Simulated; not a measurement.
Values are calculated unless marked as measured or tabulated.
Og, 118 electrons, occupied as [Rn] 5f14 6d10 7s2 7p6 (a chosen configuration; the ground configuration is not known). Level of theory: non-relativistic Kohn-Sham, PBE, spin-polarised, spherical densities, point nucleus; relativity is left out, which matters for an element this heavy (a radial shooting solver on a logarithmic mesh with Libxc functionals).

Normalised radial functions P(r) = r R(r), r in bohr:

```
   r/bohr * 6p, o 6d, + 7s (the largest magnitude, 1.11, reaches the edge; | marks zero, & curves that meet)
0.0005872                             &
0.0008021                             &
 0.001105                             &+
 0.001509                             &+
 0.002078                             &+
 0.002839                             &+
  0.00391                             o&
 0.005342                             o*+
 0.007356                             o &
  0.01005                             o+ *
  0.01384                             |&  *
  0.01891                            +|o    *
  0.02604                           + | o   *
  0.03557                          +  |   o*
  0.04899                           + *     o
  0.06692                       *     |+     o
  0.09216                    *        |   +o
   0.1259                           & | +
   0.1734                    o    +   |        *
   0.2369                      o  +   |         *
   0.3262                      *      |  +  o
   0.4492             *               |     +       o
   0.6137                          +  |* o
   0.8452           o       +         |                        *
    1.155   o                       + |                          *
     1.59           o                 |             &
    2.172                     o       |   *              +
    2.992                           o *            +
    4.087                             &     +
    5.628                             &+
    7.689                             &
```

6p: eigenvalue -99.778 eV, 4 radial nodes at r = 0.0500, 0.134, 0.291, 0.606 bohr, <r> = 1.08 bohr, 90 % of the charge inside 1.52 bohr. 6d: eigenvalue -45.248 eV, 3 radial nodes at r = 0.115, 0.284, 0.639 bohr, <r> = 1.27 bohr, 90 % of the charge inside 1.82 bohr. 7s: eigenvalue -14.864 eV, 6 radial nodes at r = 0.0161, 0.0588, 0.141, 0.290, 0.572, 1.19 bohr, <r> = 2.36 bohr, 90 % of the charge inside 3.38 bohr.

Run time: the run behind this took 0.55 s (wall time) on one thread (processor not recorded).
